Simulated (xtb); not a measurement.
C₂H₅Si, charge +1, singlet, from a rough starting geometry (a state made from the parent by changing its charge); xtb with GFN2-xTB.

The xtb input:
```
$ xtb mol.xyz --gfn 2 --chrg 1 --opt vtight --json

# file mol.xyz
8

C      1.99309762    -0.10386342     0.14127827
Si     0.24940719    -0.03059755     0.00594775
C     -1.55016150     0.10113050    -0.13519499
H      2.43027083    -0.79470400     0.90587221
H      2.68864485     0.55278330    -0.34059587
H     -1.91572969     1.12877493    -0.32471921
H     -1.97005124    -0.44569713    -1.00778878
H     -2.09891854    -0.24824404     0.75943711
```

What the program printed (banner, timings and long lists left out):

```
   ID    Z sym.   atoms
    1    6 C      1, 3
    2   14 Si     2
    3    1 H      4-8

           -------------------------------------------------
          |                Calculation Setup                |
           -------------------------------------------------

           -------------------------------------------------
          |                 G F N 2 - x T B                 |
           -------------------------------------------------

          ...................................................
          :                      SETUP                      :
          :.................................................:
          :  # basis functions                  23          :
          :  # atomic orbitals                  22          :
          :  # shells                           12          :
          :  # electrons                        16          :
          :  max. iterations                   250          :
          :  Hamiltonian                  GFN2-xTB          :
          :  restarted?                      false          :
          :  GBSA solvation                  false          :
          :  PC potential                    false          :
          :  electronic temp.          300.0000000     K    :
          :  accuracy                    1.0000000          :
          :  -> integral cutoff          0.2500000E+02      :
          :  -> integral neglect         0.1000000E-07      :
          :  -> SCF convergence          0.1000000E-05 Eh   :
          :  -> wf. convergence          0.1000000E-03 e    :
          :  Broyden damping             0.4000000          :
          :  net charge                          1          :
          :  unpaired electrons                  0          :
          ...................................................

 iter      E             dE          RMSdq      gap      omega  full diag
   1     -8.0329977 -0.803300E+01  0.153E+01    3.29       0.0  T
   2     -7.9281879  0.104810E+00  0.155E+01    1.36       1.0  T
   3     -8.1585597 -0.230372E+00  0.114E+01    2.77       1.0  T
   4     -7.9754911  0.183069E+00  0.772E+00    1.79       1.0  T
   5     -8.1717996 -0.196308E+00  0.286E+00    2.86       1.0  T
   6     -8.1799716 -0.817196E-02  0.172E+00    2.77       1.0  T
   7     -8.1779341  0.203751E-02  0.111E+00    2.84       1.0  T
   8     -8.1812435 -0.330941E-02  0.627E-01    2.75       1.0  T
   9     -8.1829157 -0.167221E-02  0.152E-01    2.66       1.0  T
[...]
         :: total energy              -8.049880165651 Eh    ::
 * total energy  :    -8.0498802 Eh     change       -0.1708727E-08 Eh
 * total energy  :    -8.0528461 Eh     change       -0.2965919E-02 Eh
 * total energy  :    -8.0532633 Eh     change       -0.4172494E-03 Eh
 * total energy  :    -8.0533414 Eh     change       -0.7803350E-04 Eh
 * total energy  :    -8.0533636 Eh     change       -0.2227765E-04 Eh
 * total energy  :    -8.0533670 Eh     change       -0.3399296E-05 Eh
 * total energy  :    -8.0533713 Eh     change       -0.4282481E-05 Eh
 * total energy  :    -8.0533716 Eh     change       -0.2376468E-06 Eh
 * total energy  :    -8.0533716 Eh     change       -0.3882465E-07 Eh
   *** GEOMETRY OPTIMIZATION CONVERGED AFTER 9 ITERATIONS ***
         :: total energy              -8.053371605396 Eh    ::
[...]

     #   Z          covCN         q      C6AA      α(0)
     1   6 C        2.737    -0.197    33.178     9.431
     2  14 Si       1.767     0.514   179.128    28.444
     3   6 C        3.651    -0.167    24.119     7.054
     4   1 H        0.925     0.186     1.174     1.694
     5   1 H        0.925     0.186     1.174     1.694
     6   1 H        0.924     0.159     1.332     1.805
     7   1 H        0.923     0.161     1.318     1.795
     8   1 H        0.924     0.159     1.336     1.807

 Mol. C6AA /au·bohr⁶  :        858.832801
 Mol. C8AA /au·bohr⁸  :      35262.014600
 Mol. α(0) /au        :         53.724893

Wiberg/Mayer (AO) data.
largest (>0.10) Wiberg bond orders for each atom

 ---------------------------------------------------------------------------
     #   Z sym  total        # sym  WBO       # sym  WBO       # sym  WBO
 ---------------------------------------------------------------------------
     1   6 C    3.881 --     2 Si   2.032     5 H    0.872     4 H    0.872
     2  14 Si   3.549 --     1 C    2.032     3 C    1.149
     3   6 C    3.975 --     2 Si   1.149     8 H    0.909     6 H    0.908
                             7 H    0.905
     4   1 H    0.965 --     1 C    0.872
     5   1 H    0.966 --     1 C    0.872
     6   1 H    0.975 --     3 C    0.908
     7   1 H    0.974 --     3 C    0.905
     8   1 H    0.975 --     3 C    0.909
 ---------------------------------------------------------------------------

Topologies differ in total number of bonds
Writing topology from bond orders to xtbtopo.mol

molecular dipole:
                 x           y           z       tot (Debye)
 q only:        0.015       0.028      -0.003
   full:       -0.653       0.064      -0.077       1.680
molecular quadrupole (traceless):
                xx          xy          yy          xz          yz          zz
 q only:        9.659      -0.790      -4.813       1.420      -0.913      -4.846
  q+dip:       11.298      -0.919      -5.584       1.608      -1.612      -5.715
   full:        5.467      -0.336      -2.581       0.655      -2.280      -2.887

optimized geometry written to: xtbopt.xyz

           -------------------------------------------------
          | TOTAL ENERGY               -8.053371605396 Eh   |
          | GRADIENT NORM               0.000051419967 Eh/α |
          | HOMO-LUMO GAP               2.664542102760 eV   |
           -------------------------------------------------

normal termination of xtb
```
